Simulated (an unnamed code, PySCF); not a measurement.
Process, species as SMILES: [F][Cs] -> [F][Cs] as doublet, charge -1 (an electron is taken up)

Wanted: adiabatic electron affinity (0 K, with zero-point energies), in eV. Positive where the reaction releases energy. Set-up: def2 sets with scalar-relativistic core potentials past Kr; no spin-orbit coupling; open shells spin-unrestricted. Ab initio and DFT rows: single points at B3LYP-D3(BJ) geometries (unnamed code), with unscaled harmonic terms from B3LYP/6-31G* (LANL2DZ past Ar) at its own minima. The spin state of an ion or metal species was assumed, not searched.

```tsv
species	coefficient	E at BP86/def2-SVP (PySCF), Eh	E at PBE0/def2-TZVPD (unnamed code), Eh	zero-point energy, kcal/mol
[F][Cs]	+1	-120.00275	-120.00220	0.45
[F][Cs] as doublet, charge -1	-1	-120.01420	-120.01185	0.34
```

 1 Eh = 27.2114 eV and 1 eV = 23.0605 kcal/mol.

**Question.** Compute it at each level from the table.

**Answer.** 
- BP86/def2-SVP: the sum of coefficient times E is 0.01145 Eh, or 0.312 eV; the thermal terms add 0.005. Result: 0.32 eV.
- PBE0/def2-TZVPD: the sum of coefficient times E is 0.00965 Eh, or 0.263 eV; the thermal terms add 0.005. Result: 0.27 eV.
